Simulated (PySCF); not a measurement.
What the low excited states add to the polarisability

Compound: C3H8BFO.
SMILES: `BO[C@H](C)CF`

Computed, not measured: PySCF 2.14.0, density-fitted response routines, TDDFT CAM-B3LYP/def2-SVPD, vertical, gas phase, core orbitals frozen in the response. Geometry: PBE0-D3(BJ)/def2-SVP, one conformer, isolated molecule. Torsions of this conformer, `[BH2:1][O:2][C@H:3]([CH3:4])[CH2:5][F:6]`: B1–O2–C3–C4 -115°, O2–C3–C5–F6 -179°.

Computed singlets:

| state | E (eV) | f |
| --- | --- | --- |
| S1 | 6.32 | 0.0000 |
| S2 | 8.03 | 0.0052 |
| S3 | 8.19 | 0.171 |
| S4 | 8.61 | 0.046 |
| S5 | 9.06 | 0.041 |
| S6 | 9.20 | 0.016 |

Task: Build the mean polarisability up from these states and compare it with the full response value.

Result: Each state adds f / ΔE² (ΔE in hartree, 27.2114 eV).

```csv
state,f/ΔE² (au),running sum (au),running share of α (%)
S1,0.00,0.00,0.0
S2,0.06,0.06,0.1
S3,1.89,1.95,3.4
S4,0.46,2.42,4.2
S5,0.37,2.78,4.8
S6,0.14,2.92,5.1
```

The full response gives 57.59 au (8.53 Å³), so 54.7 au comes from the higher roots of the same equations.

Task: By how much does the contribution of these states grow at 1064 nm?

Result: With ω = 0.0428 hartree each state's term in the mean polarisability goes from f / ΔE² to f / (ΔE² − ω²); the sum over all 6 states goes from 2.92 to 2.98 au, a rise of 0.06 au. The full frequency-dependent response rises by 0.39 au, from 57.59 to 57.98 au.

The largest single term belongs to S3, which also has the largest f.

Run time: the TDDFT CAM-B3LYP/def2-SVPD run behind this (14 atoms in its input) took 64 s of wall time on one thread (processor not recorded).
